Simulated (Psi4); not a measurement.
CH3AlF (SMILES [CH3][Al][F]), doublet, at a GFN2-xTB geometry (such geometries of metal compounds can be far from the true shape) (the spin is typed, not shown lowest), with bond 5-2 at 1.25 times its length.

Here is a job for Psi4.
```
memory 2 GB

molecule {
0 2
  Al    0.44002451   -0.09977454    0.26333881
  C    -0.05333652    1.40742987   -0.99749356
  H    -0.86612180    2.02472343   -0.60563875
  H    -0.37041732    1.04109293   -1.97751446
  H     1.02633436    2.22082160   -1.18953259
  F    -0.55268450   -1.36349663    0.69953719
}

set basis def2-svp
set reference uhf
set stability_analysis check
set scf_type pk

energy('scf')
print_variables()
```

Problem. What does this run give for the <S^2>, number of basis functions, nuclear repulsion energy, dipole moment, total energy?

Solution. 
```
Quantity                          Value
-------------------------  ------------
<S^2>                             0.757
number of basis functions            61
nuclear repulsion energy     86.6031 Eh
dipole moment                    1.63 D
total energy               -380.7985 Eh
```

These values belong to the state on which the SCF converged, which isn't shown to be the lowest.
